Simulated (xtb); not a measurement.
C3H9N, charge -1, sextet, at the geometry of the source list (a state made from the parent by changing its charge; the spin is typed, not shown lowest).

The xtb input:
```
$ xtb mol.xyz --gfn 0 --chrg -1 --uhf 5 --json

# file mol.xyz
13

C     -0.61420000     1.11590000     0.56410000
C     -0.09010000     0.02020000    -0.36040000
C      1.35060000    -0.34120000    -0.00900000
N     -0.92020000    -1.16670000    -0.18850000
H      0.00310000     2.00670000     0.48570000
H     -0.60020000     0.76100000     1.59070000
H     -1.63700000     1.37810000     0.30330000
H     -0.11220000     0.39990000    -1.40170000
H      1.72360000    -1.11430000    -0.67700000
H      1.39180000    -0.71630000     1.00970000
H      1.99300000     0.53090000    -0.09460000
H     -0.60270000    -1.91270000    -0.79820000
H     -1.88540000    -0.96140000    -0.42410000
```

**Question.** Estimate the total energy that GFN0-xTB (xtb 6.7.1) returns for this input.

**Answer.** -29.862689 Ry

**Question.** Predict the partial charges in atom order from GFN0-xTB.

**Answer.** C1 -0.38, C2 0.48, C3 -0.38, N4 -1.25, H5 -0.02, H6 0.05, H7 0.01, H8 -0.12, H9 0.01, H10 0.05, H11 -0.02, H12 0.28, H13 0.28
